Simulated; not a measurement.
The numbers below are computed, except where a source is named.
Species: In2+. Configuration: [Kr] 4d10 5s1.

Code: a radial shooting solver on a logarithmic mesh with Libxc functionals. Model: scalar-relativistic Kohn-Sham, PBE, spin-unpolarised, spherical densities, finite nucleus; Fermi nuclear charge, rms radius 4.6156 fm.

Energy parts (eV):
part                       energy
total                 -160019.009
kinetic                166781.374
electron-nucleus      -386068.586
Hartree                 63596.322
exchange-correlation    -4328.119

Orbitals (lengths in bohr, moments of r in powers of bohr):
| orbital | occ. | eigenvalue (eV) | <r^2> | <r^4> | <1/r> |
|---|---|---|---|---|---|
| 1s | 2 | -27770.98 | 0.001195 | 3.718e-06 | 51.85 |
| 2s | 2 | -4173.499 | 0.01947 | 0.0006514 | 11.82 |
| 2p | 6 | -3747.900 | 0.01536 | 0.0004679 | 11.38 |
| 3s | 2 | -806.5867 | 0.1390 | 0.02950 | 4.182 |
| 3p | 6 | -667.1915 | 0.1399 | 0.03133 | 3.982 |
| 3d | 10 | -450.7586 | 0.1250 | 0.02899 | 3.753 |
| 4s | 2 | -137.7119 | 0.8143 | 0.9919 | 1.632 |
| 4p | 6 | -96.1927 | 0.9712 | 1.474 | 1.476 |
| 4d | 10 | -36.5301 | 1.617 | 4.875 | 1.147 |
| 5s | 1 | -23.6710 | 6.180 | 57.74 | 0.5485 |
| 5p | 0 | -16.2157 | 9.163 | 128.8 | 0.4449 |

The highest occupied level is 5s at -23.671 eV. Summed over all electrons, <r^2> = 32.31 bohr^2, which gives a Langevin (diamagnetic) susceptibility term of -25.6 x 10^-6 cm^3/mol. The density falls to 0.001 e/bohr^3 at r = 3.56 bohr.

Time and hardware: the calculation behind this took 0.09 s of wall time on one thread (processor not recorded).
